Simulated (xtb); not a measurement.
xtb input (GFN2-xTB):

```bash
xtb mol.xyz --gfn 2 --sp --chrg 1 --uhf 1
```
mol.xyz:
```
3

Hf     0.06899858     0.13824976     0.11353732
O      0.79805456    -0.42960949    -1.41901862
O     -1.41904176    -0.81463831     0.39718275
```

Output:

```
-----------------------------------------------------------
     |                   =====================                   |
     |                           x T B                           |
     |                   =====================                   |
     |                         S. Grimme                         |
     |          Mulliken Center for Theoretical Chemistry        |
     |                    University of Bonn                     |
      -----------------------------------------------------------

   xtb is free software: you can redistribute it and/or modify it under
   the terms of the GNU Lesser General Public License as published by
   the Free Software Foundation, either version 3 of the License, or
   (at your option) any later version.

   xtb is distributed in the hope that it will be useful,
   but WITHOUT ANY WARRANTY; without even the implied warranty of
   MERCHANTABILITY or FITNESS FOR A PARTICULAR PURPOSE.  See the
   GNU Lesser General Public License for more details.

   Cite this work as:
   * C. Bannwarth, E. Caldeweyher, S. Ehlert, A. Hansen, P. Pracht,
     J. Seibert, S. Spicher, S. Grimme, WIREs Comput. Mol. Sci., 2020, 11,
     e01493. DOI: 10.1002/wcms.1493

   for GFN2-xTB:
   * C. Bannwarth, S. Ehlert and S. Grimme., J. Chem. Theory Comput., 2019,
     15, 1652-1671. DOI: 10.1021/acs.jctc.8b01176
   for GFN1-xTB:
   * S. Grimme, C. Bannwarth, P. Shushkov, J. Chem. Theory Comput., 2017,
     13, 1989-2009. DOI: 10.1021/acs.jctc.7b00118
   for GFN0-xTB:
   * P. Pracht, E. Caldeweyher, S. Ehlert, S. Grimme, ChemRxiv, 2019, preprint.
     DOI: 10.26434/chemrxiv.8326202.v1
   for GFN-FF:
   * S. Spicher and S. Grimme, Angew. Chem. Int. Ed., 2020, 59, 15665-15673.
     DOI: 10.1002/anie.202004239

   for ALPB and GBSA implicit solvation:
   * S. Ehlert, M. Stahn, S. Spicher, S. Grimme, J. Chem. Theory Comput.,
     2021, 17, 4250-4261. DOI: 10.1021/acs.jctc.1c00471

   for ddCOSMO and CPCM-X implicit solvation:
   * M. Stahn, S. Ehlert, S. Grimme, J. Phys. Chem. A,
     2023, XX, XXXX-XXXX. DOI: 10.1021/acs.jpca.3c04382

   for DFT-D4:
   * E. Caldeweyher, C. Bannwarth and S. Grimme, J. Chem. Phys., 2017,
     147, 034112. DOI: 10.1063/1.4993215
   * E. Caldeweyher, S. Ehlert, A. Hansen, H. Neugebauer, S. Spicher,
     C. Bannwarth and S. Grimme, J. Chem. Phys., 2019, 150, 154122.
     DOI: 10.1063/1.5090222
   * E. Caldeweyher, J.-M. Mewes, S. Ehlert and S. Grimme, Phys. Chem. Chem. Phys.
     2020, 22, 8499-8512. DOI: 10.1039/D0CP00502A

   for sTDA-xTB:
   * S. Grimme and C. Bannwarth, J. Chem. Phys., 2016, 145, 054103.
     DOI: 10.1063/1.4959605

   in the mass-spec context:
   * V. Asgeirsson, C. Bauer and S. Grimme, Chem. Sci., 2017, 8, 4879.
[...]
         7        1.7736           -0.7452344             -20.2789
         8        1.2335           -0.7429379             -20.2164 (HOMO)
         9                         -0.6157271             -16.7548 (LUMO)
        10                         -0.5479425             -14.9103
        11                         -0.5420141             -14.7490
        12                         -0.5332472             -14.5104
        13                         -0.4919360             -13.3863
       ...                                ...                  ...
        17                         -0.1720615              -4.6820
      -------------------------------------------------------------
                  HL-Gap            0.1272108 Eh            3.4616 eV
             Fermi-level           -0.7116998 Eh          -19.3663 eV

 SCC (total)                   0 d,  0 h,  0 min,  0.009 sec
 SCC setup                      ...        0 min,  0.000 sec (  1.524%)
 Dispersion                     ...        0 min,  0.000 sec (  0.418%)
 classical contributions        ...        0 min,  0.000 sec (  0.395%)
 integral evaluation            ...        0 min,  0.001 sec (  8.797%)
 iterations                     ...        0 min,  0.007 sec ( 76.691%)
 molecular gradient             ...        0 min,  0.001 sec ( 10.610%)
 printout                       ...        0 min,  0.000 sec (  1.358%)

         :::::::::::::::::::::::::::::::::::::::::::::::::::::
         ::                     SUMMARY                     ::
         :::::::::::::::::::::::::::::::::::::::::::::::::::::
         :: total energy              -8.955574945330 Eh    ::
         :: gradient norm              0.042498458996 Eh/a0 ::
         :: HOMO-LUMO gap              3.461581060168 eV    ::
         ::.................................................::
         :: SCC energy                -8.984913159402 Eh    ::
         :: -> isotropic ES            0.092794025284 Eh    ::
         :: -> anisotropic ES          0.006187860553 Eh    ::
         :: -> anisotropic XC         -0.013898518468 Eh    ::
         :: -> dispersion             -0.001044961571 Eh    ::
         :: repulsion energy           0.029338214073 Eh    ::
         :: add. restraining           0.000000000000 Eh    ::
         :: total charge               1.000000000000 e     ::
         :::::::::::::::::::::::::::::::::::::::::::::::::::::

           -------------------------------------------------
          |                Property Printout                |
           -------------------------------------------------

    * Orbital Energies and Occupations

         #    Occupation            Energy/Eh            Energy/eV
      -------------------------------------------------------------
         1        2.0000           -1.0291915             -28.0057
         2        2.0000           -0.9705360             -26.4096
         3        2.0000           -0.8397370             -22.8504
         4        2.0000           -0.7857554             -21.3815
         5        2.0000           -0.7652219             -20.8227
         6        1.9929           -0.7487630             -20.3749
         7        1.7736           -0.7452344             -20.2789
         8        1.2335           -0.7429379             -20.2164 (HOMO)
         9                         -0.6157271             -16.7548 (LUMO)
        10                         -0.5479425             -14.9103
        11                         -0.5420141             -14.7490
        12                         -0.5332472             -14.5104
        13                         -0.4919360             -13.3863
        14                         -0.4704975             -12.8029
        15                         -0.4587968             -12.4845
        16                         -0.1785820              -4.8595
        17                         -0.1720615              -4.6820
      -------------------------------------------------------------
                  HL-Gap            0.1272108 Eh            3.4616 eV
             Fermi-level           -0.7116998 Eh          -19.3663 eV

     #   Z          covCN         q      C6AA      α(0)
     1  72 Hf       1.397     1.204   540.436    63.726
     2   8 O        0.699    -0.102    16.595     5.458
     3   8 O        0.699    -0.102    16.595     5.458

 Mol. C6AA /au·bohr⁶  :        936.815934
 Mol. C8AA /au·bohr⁸  :     131616.351503
 Mol. α(0) /au        :         74.642678

Wiberg/Mayer (AO) data.
largest (>0.10) Wiberg bond orders for each atom

 ---------------------------------------------------------------------------
     #   Z sym  total        # sym  WBO       # sym  WBO       # sym  WBO
 ---------------------------------------------------------------------------
     1  72 Hf   3.520 --     3 O    1.760     2 O    1.760
     2   8 O    2.204 --     1 Hf   1.760     3 O    0.443
     3   8 O    2.204 --     1 Hf   1.760     2 O    0.443
 ---------------------------------------------------------------------------

Topologies differ in total number of bonds
Writing topology from bond orders to xtbtopo.mol

molecular dipole:
                 x           y           z       tot (Debye)
 q only:        0.277       0.555       0.456
   full:        0.793       1.589       1.305       5.603
molecular quadrupole (traceless):
                xx          xy          yy          xz          yz          zz
 q only:       -0.465      -0.384       0.615       0.979      -0.055      -0.150
  q+dip:       -0.871      -0.282       1.067       1.614       0.357      -0.196
   full:       -1.728      -2.054       2.407       3.958      -0.868      -0.679

           -------------------------------------------------
          | TOTAL ENERGY               -8.955574945330 Eh   |
          | GRADIENT NORM               0.042498458996 Eh/α |
Note: The following floating-point exceptions are signalling: IEEE_UNDERFLOW_FLAG IEEE_DENORMAL
normal termination of xtb
          | HOMO-LUMO GAP               3.461581060168 eV   |
           -------------------------------------------------

------------------------------------------------------------------------
------------------------------------------------------------------------
 total:
 SCF:
```
